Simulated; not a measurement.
Q: Coulomb parameter of the 5f shell of the einsteinium ion Es3+ in the model configuration [Rn] 5f8.5 7p1.5, as a second difference U = [E(n + 0.5) + E(n - 0.5) - 2 E(n)] / (0.5)^2 with all orbitals relaxed. "Bare": the charge of the atom changes with n. "Screened": the 7p shell takes up the change at fixed total charge, which measures U(5f,5f) + U(7p,7p) - 2 U(5f,7p). Calculated with a radial shooting solver on a logarithmic mesh with Libxc functionals: scalar-relativistic Kohn-Sham, PBE, spin-unpolarised, spherical densities, point nucleus. Estimate both.

A: U(bare) = 16.433 eV, U(screened by 7p) = 6.546 eV, against the Slater integral F0(5f,5f) = 23.794 eV with frozen orbitals.

Run times: 5 timed runs behind this took 0.21 to 0.22 s of wall time each (median 0.21 s), on one thread (processor not recorded).
